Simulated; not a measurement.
C6H5O (SMILES Oc1c[c]ccc1), doublet (typed; the unrestricted solution is spin-contaminated), geometry from GFN2-xTB. Base run: the program with HF/STO-3G.

The input:
Input:
```yaml
crystal:
  periodic: [false, false, false]
  atoms:
    - {symbol: O, position_ang: [-2.26745109, 0.04900751, -0.04407530]}
    - {symbol: C, position_ang: [-0.90878131, 0.00479194, -0.01862883]}
    - {symbol: C, position_ang: [-0.28778686, -1.24945281, -0.08708222]}
    - {symbol: C, position_ang: [1.07058195, -1.27637353, -0.06051965]}
    - {symbol: C, position_ang: [1.88638811, -0.18568950, 0.02726349]}
    - {symbol: C, position_ang: [1.25874993, 1.05531763, 0.09471935]}
    - {symbol: C, position_ang: [-0.12137824, 1.14673295, 0.07188874]}
    - {symbol: H, position_ang: [-2.56875278, 0.96399006, 0.00902401]}
    - {symbol: H, position_ang: [-0.89964724, -2.13451201, -0.15727072]}
    - {symbol: H, position_ang: [2.96166543, -0.26373796, 0.04460819]}
    - {symbol: H, position_ang: [1.85681909, 1.95241617, 0.16540174]}
    - {symbol: H, position_ang: [-0.59711732, 2.11782365, 0.12499382]}
basis:
  gaussian:
    orbitals: STO-3G
hamiltonian:
  xc: hf
magnetization: {spin_polarized: true, initial_magnetization: 1}
```

The bond that is stretched is that between atoms 11 and 6. A test that says stable can miss a lower solution.

The base run was repeated with changes; each row names its change, and settings that it needs were set with it.

| change | ΔE vs base (kcal/mol) | <S^2> | stability test says |
|---|---|---|---|
| base | 0.000 | 1.690 | minimum |
| spin_polarized = on; lower_state_search = off | 0.000 | 1.690 | undecided (no full test) |
| spin_polarized = on; lower_state_search = standard | 0.000 | 1.690 | minimum |
| bond × 1.25 | 26.18 | 1.696 | minimum |
| spin_polarized = on; lower_state_search = off; bond × 1.25 | 26.18 | 1.696 | undecided (no full test) |
| spin_polarized = on; lower_state_search = standard; bond × 1.25 | 26.18 | 1.696 | minimum |
| bond × 1.5 | 71.5 | 1.998 | minimum |
| spin_polarized = on; lower_state_search = off; bond × 1.5 | 71.5 | 1.998 | undecided (no full test) |
| spin_polarized = on; lower_state_search = standard; bond × 1.5 | 71.5 | 1.998 | minimum |
| bond × 1.8 | 99.0 | 2.537 | minimum |
| spin_polarized = on; lower_state_search = off; bond × 1.8 | 112.2 | 2.189 | undecided (no full test) |
| spin_polarized = on; lower_state_search = standard; bond × 1.8 | 99.0 | 2.537 | minimum |
| bond × 2.2 | 108.9 | 2.747 | minimum |
| spin_polarized = on; lower_state_search = off; bond × 2.2 | 123.4 | 2.381 | undecided (no full test) |
| spin_polarized = on; lower_state_search = standard; bond × 2.2 | 108.9 | 2.747 | minimum |
| bond × 3.0 | 111.4 | 2.802 | minimum |
| spin_polarized = on; lower_state_search = off; bond × 3.0 | 126.6 | 2.431 | undecided (no full test) |
| spin_polarized = on; lower_state_search = standard; bond × 3.0 | 111.4 | 2.802 | minimum |

On stretching, the SCF can end on different states; <S^2> shows the spin contamination of each.
